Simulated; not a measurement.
`C[SiH2]C(O)F` + ethanol → `CCOC(O)F` + `C[SiH3]`  (substitution at a C–Si bond)

Gas-phase electronic energies from the program, PBE0-D4/def2-TZVP geometries. CBS: MP2 limit from def2 TZ/QZ plus the TZ coupled-cluster correction, frozen cores. This one scheme is used for every species. Each species was taken in one conformer, which may not be the lowest.

`C[SiH2]C(O)F`:

```xyz
12

C     1.489   -0.233    0.883
Si    0.173    0.912    0.232
C    -1.230   -0.120   -0.563
O    -0.689   -0.927   -1.542
F    -1.815   -0.915    0.432
H     1.897   -0.838    0.071
H     2.306    0.328    1.343
H     1.068   -0.905    1.633
H     0.697    1.831   -0.814
H    -0.446    1.725    1.313
H    -2.053    0.495   -0.952
H    -1.397   -1.352   -2.037
```

`CCO`:

```xyz
9

C    -0.151    0.094    0.896
C    -0.151   -0.366   -0.546
O     0.284    0.636   -1.442
H    -0.539   -0.688    1.553
H    -0.770    0.986    1.015
H     0.863    0.334    1.232
H    -1.166   -0.619   -0.862
H     0.456   -1.276   -0.654
H     1.174    0.898   -1.192
```

`CCOC(O)F`:

Z-matrix (Å, degrees):
```
C
C 1 1.513
H 1 1.090 2 111.6
H 1 1.093 2 109.6 3 120.1
H 1 1.092 2 110.4 3 -120.9
O 2 1.422 1 113.6 3 65.2
H 2 1.092 1 110.4 3 -177.3
H 2 1.098 1 110.7 3 -58.3
C 6 1.371 2 115.5 1 -84.3
O 9 1.370 6 114.1 2 82.1
F 9 1.364 6 105.2 2 -157.7
H 9 1.096 6 112.4 2 -39.9
H 10 0.965 9 107.6 6 49.5
```

`C[SiH3]`:

```xyz
8

C    -0.628    0.627    0.432
Si    0.562   -0.561   -0.387
H    -0.606    1.600   -0.062
H    -0.368    0.774    1.483
H    -1.650    0.245    0.386
H     0.207   -0.758   -1.819
H     0.529   -1.888    0.287
H     1.955   -0.040   -0.320
```

```json
{"species": "`C[SiH2]C(O)F`", "CCSD(T)/def2-TZVPP energy (Eh)": "-544.20381"}
{"species": "`CCO`", "CCSD(T)/def2-TZVPP energy (Eh)": "-154.80018"}
{"species": "`CCOC(O)F`", "CCSD(T)/def2-TZVPP energy (Eh)": "-368.31965"}
{"species": "`C[SiH3]`", "CCSD(T)/def2-TZVPP energy (Eh)": "-330.69024"}
```

Question: Work out ΔE.

Answer: ΔE = (-368.31965) + (-330.69024) − (-544.20381) − (-154.80018) = -0.00590 Eh = -15.5 kJ/mol. CCSD(T)/CBS gives -7.7 kJ/mol.

Largest T1 diagnostic among the species: 0.012.

In def2-TZVPP, CCSD(T) changes the Hartree–Fock value by +10.9 kJ/mol (the triples alone add −0.2 kJ/mol) and MP2 changes it by +13.8 kJ/mol. From PBE to PBE0 (25 % exact exchange), in def2-TZVPP and without D4, ΔE moves by −4.7 kJ/mol.

Wall times of runs on species here (8 to 13 atoms): PBE0-D4/def2-TZVPP single point (4 runs), 0.7 to 3 s each on 2 to 4 threads, plus one NVIDIA H100 GPU for one of the runs; PBE0-D4/def2-TZVP relaxation (4 runs), 2.9 to 25 s each on 2 to 4 threads, plus one NVIDIA H100 GPU for one of the runs; CCSD(T)/def2-TZVPP single point (4 runs), 3.7 s to 3.7 min each on 2 to 4 threads, plus one NVIDIA H100 GPU for one of the runs; PBE0-D4/def2-TZVP vibrational analysis (2 runs), 18 to 63 s each on 2 to 4 threads. They ran on various AMD EPYC and Arm Neoverse processors (where recorded). Some hosts and some GPUs were shared with other jobs. The program was a development build.
